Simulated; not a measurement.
Basis-set extrapolation for C2H6BFSi (`B[Si@@H]1C[C@H]1F`) (PBE0-D4/def2-TZVP geometry, frozen core). Multiplicity 1, RHF reference.

```
                      def2-TZVPP   def2-QZVPP
                 HF  -492.280800  -492.298667
    MP2 correlation    -0.805255    -0.865649
CCSD(T) correlation    -0.885124      not run
```

Energies in hartree. Use E(X) = E(∞) + A·exp(−7.88·√X) for Hartree–Fock and E(X) = E(∞) + B·X^(−2.97) for correlation, with X = 3 and 4, and add CCSD(T) minus MP2 of the smaller set to the MP2 limit.

Q: What is the CCSD(T) energy at the basis-set limit?

A: HF limit: -492.298667 + (-0.017867) × 0.13774 = -492.30113. MP2 limit: -0.865649 + (-0.060394) × 0.74074 = -0.91039. Higher-order term: -0.885124 − (-0.805255) = -0.07987. Total: -493.29139 hartree, 3.41 eV below CCSD(T)/def2-TZVPP.

Wall times of runs on this molecule (11 atoms): PBE0-D4/def2-TZVPP single point, 2.7 s; CCSD(T)/def2-TZVPP single point, 2.3 min. They ran on 4 threads of Arm Neoverse V1. The hosts were shared with other jobs. The program was a development build.
